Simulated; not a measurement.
Two members of one family (C nanocrystals, cubic, H-capped), computed with an electronic-structure code in the gas phase. A negative affinity means that the extra electron isn't bound at that geometry and level; within about 0.2 eV of zero the sign isn't settled. Binding counts from free atoms in the multiplicity of their measured ground term, without zero-point energy. Sets without diffuse functions give affinities that are too small. A dash marks a value that wasn't run or was left out as unsound. The structures are stationary points that may keep the symmetry of their start. Remarks come from the PBE and PBE0 runs and from stability tests at other levels; not every state was tested. A HOMO above zero means that the electron is unbound at that level and held by the basis, or that self-interaction error raises the level; the energy of removing that electron tells which. HOMO above LUMO (over both spins in singlets and doublets, within one spin in higher multiplets; at PBE or PBE0), or a gap under 0.15 eV within one spin, warns that the state may not be the lowest or that an electron is smeared out.

First: C10H16 (singlet, charge 0, PBE-D4/def2-SVP geometry).

Cartesian coordinates in Å:
```
C -0.9402 1.2131 0.1726
C -0.8096 -1.2086 -0.5204
C 0.6376 -0.3554 1.3609
C 1.1113 0.3497 -1.0139
C -0.3008 0.8566 1.5299
C -0.1717 -1.5592 0.8391
C -1.7449 0.0058 -0.3464
C 0.1717 1.5593 -0.8392
C 0.3009 -0.8565 -1.5300
C 1.7450 -0.0057 0.3463
H -1.6164 2.0863 0.2969
H -1.3918 -2.0782 -0.8945
H 1.0964 -0.6101 2.3406
H 1.9117 0.6013 -1.7428
H -1.0932 0.6243 2.2751
H 0.2668 1.7272 1.9261
H -0.9608 -1.8349 1.5721
H 0.4909 -2.4468 0.7318
H -2.5633 -0.2417 0.3650
H -2.2282 0.2571 -1.3162
H -0.2772 1.8389 -1.8170
H 0.7469 2.4426 -0.4858
H -0.1445 -0.6199 -2.5214
H 0.9721 -1.7306 -1.6803
H 2.3494 0.8494 0.7212
H 2.4420 -0.8641 0.2306
```

```tsv
level	HOMO (eV)	LUMO (eV)	gap (eV)	vertical IE (eV)	vertical EA (eV)	binding per atom (eV)
PBE-D4/def2-SVP	-6.50	0.41	6.91	–	–	4.66
PBE-D4/def2-TZVP	-6.51	-0.06	6.46	9.00	-1.52	4.60
r2SCAN-D4/def2-TZVP	-6.74	0.57	7.31	–	–	4.50
PBE0-D4/def2-SVP	-7.81	1.26	9.06	–	–	4.61
PBE0-D4/def2-TZVP	-7.77	0.73	8.50	9.49	-1.85	4.55
```

Remarks: gap within one spin near zero at PBE or PBE0 (+1 doublet), HOMO above zero (-1 doublet).

Second: C14H20 (singlet, charge 0, PBE-D4/def2-SVP geometry).

```xyz
34

C    -0.8084    2.0343    0.7636
C    -0.5141   -1.7192   -1.4866
C    -1.3012   -0.4434    0.5366
C    -0.0279    0.7424   -1.2757
C     1.6393    1.5775    0.4449
C     1.1492   -0.9008    0.2175
C     0.3673    0.3931    2.2542
C    -0.3674   -0.3930   -2.2552
C    -1.1492    0.9007   -0.2176
C     0.5142    1.7192    1.4865
C    -1.6392   -1.5775   -0.4449
C     0.8084   -2.0344   -0.7637
C     0.0280   -0.7424    1.2757
C     1.3020    0.4439   -0.5367
H    -1.6298    2.1551    1.5029
H    -0.7244    2.9978    0.2153
H    -0.7596   -2.5395   -2.1951
H    -2.1171   -0.3443    1.2881
H     0.0782    1.6994   -1.8343
H     1.7696    2.5329   -0.1095
H     2.6057    1.3657    0.9505
H     2.1053   -1.1321    0.7384
H    -0.4315    0.4823    3.0230
H     1.3093    0.1571    2.7954
H    -1.3088   -0.1579   -2.7966
H     0.4315   -0.4823   -3.0230
H    -2.1053    1.1320   -0.7385
H     0.7588    2.5389    2.1951
H    -2.6057   -1.3657   -0.9506
H    -1.7700   -2.5323    0.1105
H     0.7245   -2.9979   -0.2144
H     1.6300   -2.1552   -1.5020
H    -0.0781   -1.6994    1.8342
H     2.1166    0.3451   -1.2881
```

Task: Estimate how these quantities change from the first to the second (second minus first).

Result: 
```
              level  Δ HOMO (eV)  Δ LUMO (eV)  Δ gap (eV)  Δ vertical IE (eV)  Δ vertical EA (eV)  Δ binding per atom (eV)
    PBE-D4/def2-SVP         0.32        -0.01       -0.33                   –                   –                     0.16
   PBE-D4/def2-TZVP         0.33         0.00       -0.33               -0.51                0.10                     0.15
r2SCAN-D4/def2-TZVP         0.35        -0.04       -0.39                   –                   –                     0.14
   PBE0-D4/def2-SVP         0.36        -0.01       -0.37                   –                   –                     0.15
  PBE0-D4/def2-TZVP         0.37         0.00       -0.37               -0.50                0.07                     0.14
```

Remarks: gap within one spin near zero at PBE or PBE0 (+1 doublet), HOMO above zero (-1 doublet).

Wall-clock times with 26 to 34 atoms in the input: r2SCAN-D4/def2-TZVP single point (2 runs), 6 to 9.5 s each; PBE-D4/def2-SVP single point (2 runs), 10 to 11 s each; PBE-D4/def2-TZVP single point (8 runs), 5.5 to 19 s each; PBE0-D4/def2-SVP single point (2 runs), 12 to 14 s each; PBE-D4/def2-SVP relaxation (2 runs), 9.5 to 20 s each; PBE0-D4/def2-TZVP single point (8 runs), 4.6 to 37 s each. They ran on one NVIDIA H100 GPU, with 2 threads of AMD EPYC 7R13. Launch command: `dft run in.yaml --threads 2 --pin off --events-out ev --progress --plain --max-ram 32768MiB --backend cuda --devices 0, --max-vram 18GiB`. This isn't a like-for-like benchmark. The hosts and some GPUs were shared, and the program was a development build.
